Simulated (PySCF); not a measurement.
Intended: sulfur difluoride (F₂S), singlet, at a GFN2-xTB geometry, CCSD/3-21G in PySCF.

PySCF was given this input:
```python
from pyscf import gto, scf, cc

mol = gto.Mole()
mol.atom = '''
    F    -1.222614   -0.516354   -0.002996
    S    -0.004266    0.570466   -0.006564
    F     1.230198   -0.497808    0.014666
'''
mol.basis = '3-221g'
mol.charge = 0
mol.spin = 0
mol.verbose = 3
mol.build()

mf = scf.RHF(mol)
mf.kernel()

mycc = cc.CCSD(mf)
mycc.kernel()
print('E(CCSD) = %.10f' % mycc.e_tot)
```

It wrote (shortened):

```
Traceback (most recent call last):
  File "site-packages/pyscf/gto/basis/__init__.py", line 695, in load
  File "site-packages/basis_set_exchange/api.py", line 213, in get_basis
  File "site-packages/basis_set_exchange/api.py", line 84, in _get_basis_metadata
KeyError: 'Basis set 3-221g does not exist'

During handling of the above exception, another exception occurred:

Traceback (most recent call last):
  File "input.py", line 13, in <module>
  File "site-packages/pyscf/gto/mole.py", line 2563, in build
  File "site-packages/pyscf/gto/mole.py", line 458, in format_basis
  File "site-packages/pyscf/gto/mole.py", line 493, in converter
  File "site-packages/pyscf/gto/mole.py", line 486, in load
  File "site-packages/pyscf/gto/basis/__init__.py", line 698, in load
pyscf.lib.exceptions.BasisNotFoundError: 3-221g
```

**Question.** Find the mistake and give the fix.

**Answer.** The basis name is misspelt as 3-221g. The run stops with an error: `pyscf.lib.exceptions.BasisNotFoundError: 3-221g`. Mend: type 3-21G.
```diff
 '''
-mol.basis = '3-221g'
+mol.basis = '3-21g'
 mol.charge = 0
```
The mended run converges to -593.59238 Eh.
